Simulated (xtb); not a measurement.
xtb input (GFN2-xTB):

```bash
xtb mol.xyz --gfn 2 --ohess tight --chrg 0 --uhf 0
```
mol.xyz:
```
2

Cs    -0.89646261    -0.78117872    -0.82499035
Cl     0.87683354     0.82625003     0.83711162
```

Output:

```
-----------------------------------------------------------
     |                   =====================                   |
     |                           x T B                           |
     |                   =====================                   |
     |                         S. Grimme                         |
     |          Mulliken Center for Theoretical Chemistry        |
     |                    University of Bonn                     |
      -----------------------------------------------------------

   xtb is free software: you can redistribute it and/or modify it under
   the terms of the GNU Lesser General Public License as published by
   the Free Software Foundation, either version 3 of the License, or
   (at your option) any later version.

   xtb is distributed in the hope that it will be useful,
   but WITHOUT ANY WARRANTY; without even the implied warranty of
   MERCHANTABILITY or FITNESS FOR A PARTICULAR PURPOSE.  See the
   GNU Lesser General Public License for more details.

   Cite this work as:
   * C. Bannwarth, E. Caldeweyher, S. Ehlert, A. Hansen, P. Pracht,
     J. Seibert, S. Spicher, S. Grimme, WIREs Comput. Mol. Sci., 2020, 11,
     e01493. DOI: 10.1002/wcms.1493

   for GFN2-xTB:
   * C. Bannwarth, S. Ehlert and S. Grimme., J. Chem. Theory Comput., 2019,
     15, 1652-1671. DOI: 10.1021/acs.jctc.8b01176
   for GFN1-xTB:
   * S. Grimme, C. Bannwarth, P. Shushkov, J. Chem. Theory Comput., 2017,
     13, 1989-2009. DOI: 10.1021/acs.jctc.7b00118
   for GFN0-xTB:
   * P. Pracht, E. Caldeweyher, S. Ehlert, S. Grimme, ChemRxiv, 2019, preprint.
     DOI: 10.26434/chemrxiv.8326202.v1
   for GFN-FF:
   * S. Spicher and S. Grimme, Angew. Chem. Int. Ed., 2020, 59, 15665-15673.
     DOI: 10.1002/anie.202004239

   for ALPB and GBSA implicit solvation:
   * S. Ehlert, M. Stahn, S. Spicher, S. Grimme, J. Chem. Theory Comput.,
     2021, 17, 4250-4261. DOI: 10.1021/acs.jctc.1c00471

   for ddCOSMO and CPCM-X implicit solvation:
   * M. Stahn, S. Ehlert, S. Grimme, J. Phys. Chem. A,
     2023, XX, XXXX-XXXX. DOI: 10.1021/acs.jpca.3c04382

   for DFT-D4:
   * E. Caldeweyher, C. Bannwarth and S. Grimme, J. Chem. Phys., 2017,
     147, 034112. DOI: 10.1063/1.4993215
   * E. Caldeweyher, S. Ehlert, A. Hansen, H. Neugebauer, S. Spicher,
     C. Bannwarth and S. Grimme, J. Chem. Phys., 2019, 150, 154122.
     DOI: 10.1063/1.5090222
   * E. Caldeweyher, J.-M. Mewes, S. Ehlert and S. Grimme, Phys. Chem. Chem. Phys.
     2020, 22, 8499-8512. DOI: 10.1039/D0CP00502A

   for sTDA-xTB:
   * S. Grimme and C. Bannwarth, J. Chem. Phys., 2016, 145, 054103.
     DOI: 10.1063/1.4959605

   in the mass-spec context:
   * V. Asgeirsson, C. Bauer and S. Grimme, Chem. Sci., 2017, 8, 4879.
[...]
Writing topology from bond orders to xtbtopo.mol

molecular dipole:
                 x           y           z       tot (Debye)
 q only:       -2.128      -1.929      -1.995
   full:       -2.128      -1.928      -1.994       8.886
molecular quadrupole (traceless):
                xx          xy          yy          xz          yz          zz
 q only:        0.184      -0.082      -0.181       0.019      -0.161      -0.003
  q+dip:        0.254       0.557      -0.236       0.680       0.439      -0.018
   full:        0.196       0.024      -0.190       0.128      -0.061      -0.006

           -------------------------------------------------
Molecule has the following symmetry elements: (Cinf) (sigma)
It seems to be the Cinfv point group
          |                Geometry Summary                 |
           -------------------------------------------------

      molecular mass/u    :      168.3583895
   center of mass at/Å    :       -0.5172738      -0.4374523      -0.4695722
  moments of inertia/u·Å² :        0.5365048E-13   0.2323245E+03   0.2323245E+03
rotational constants/cm⁻¹ :        0.3142121E+15   0.7256071E-01   0.7256071E-01

 * 1 selected distances

     #   Z          #   Z                                           value/Å
     0   0          0   0                                         0.0000000 (max)

 * 0 distinct bonds (by element types)

   Z      Z             #   av. dist./Å        max./Å        min./Å

           -------------------------------------------------
          |               Frequency Printout                |
           -------------------------------------------------
 vibrational frequencies (cm⁻¹)
eigval :        0.00     0.00     0.00     0.00     0.00   139.37
 reduced masses (amu)
   1:112.38   2:112.38   3:112.38   4: 55.97   5: 55.97   6: 55.97
 IR intensities (km·mol⁻¹)
   1:  0.00   2:  0.00   3:  0.00   4: 14.50   5: 14.50   6:  6.92
 Raman intensities (Ä⁴*amu⁻¹)
   1:  0.00   2:  0.00   3:  0.00   4:  0.00   5:  0.00   6:  0.00
 output can be read by thermo (or use thermo option).
 writing <g98.out> molden fake output.
 recommended (thermochemical) frequency scaling factor: 1.0
           -------------------------------------------------
          |             Thermodynamic Functions             |
           -------------------------------------------------

cin symmetry found (for desy threshold:  0.10E+00) used in thermo

          ...................................................
          :                      SETUP                      :
          :.................................................:
          :  # frequencies                           1      :
          :  # imaginary freq.                       0      :
          :  linear?                              true      :
          :  only rotor calc.                    false      :
          :  symmetry                              cin      :
          :  rotational number                       1      :
          :  scaling factor                  1.0000000      :
          :  rotor cutoff                   50.0000000 cm⁻¹ :
          :  imag. cutoff                  -20.0000000 cm⁻¹ :
          :.................................................:

    mode    ω/cm⁻¹     T·S(HO)/kcal·mol⁻¹    T·S(FR)/kcal·mol⁻¹   T·S(vib)
   ------------------------------------------------------------------------
       1    139.37    -0.83856 ( 98.37%)    -0.75265 (  1.63%)    -0.83716
   ------------------------------------------------------------------------

   temp. (K)  partition function   enthalpy   heat capacity  entropy
                                   cal/mol     cal/K/mol   cal/K/mol   J/K/mol
 298.15  VIB   2.04                  415.428      1.899      2.808
         ROT  0.286E+04              592.502      1.987     17.800
         INT  0.583E+04             1007.930      3.886     20.608
         TR   0.211E+28             1481.254      4.968     41.252
         TOT                        2489.1837     8.8544    61.8601   258.8228

       T/K    H(0)-H(T)+PV         H(T)/Eh          T*S/Eh         G(T)/Eh
   ------------------------------------------------------------------------
    298.15    0.396677E-02    0.428427E-02    0.293917E-01   -0.251075E-01
   ------------------------------------------------------------------------

         :::::::::::::::::::::::::::::::::::::::::::::::::::::
         ::                  THERMODYNAMIC                  ::
         :::::::::::::::::::::::::::::::::::::::::::::::::::::
         :: total free energy          -4.822354222627 Eh   ::
         ::.................................................::
         :: total energy               -4.797246738685 Eh   ::
         :: zero point energy           0.000317498992 Eh   ::
         :: G(RRHO) w/o ZPVE           -0.025424982935 Eh   ::
Note: The following floating-point exceptions are signalling: IEEE_UNDERFLOW_FLAG IEEE_DENORMAL
normal termination of xtb
         :: G(RRHO) contrib.           -0.025107483942 Eh   ::
         :::::::::::::::::::::::::::::::::::::::::::::::::::::

optimized geometry written to: xtbopt.xyz

           -------------------------------------------------
          | TOTAL ENERGY               -4.797246738685 Eh   |
          | TOTAL ENTHALPY             -4.792962472940 Eh   |
          | TOTAL FREE ENERGY          -4.822354222627 Eh   |
          | GRADIENT NORM               0.000007135881 Eh/α |
          | HOMO-LUMO GAP               1.776457837799 eV   |
           -------------------------------------------------

------------------------------------------------------------------------
------------------------------------------------------------------------
 total:
 SCF:
 ANC optimizer:
 analytical hessian:
```
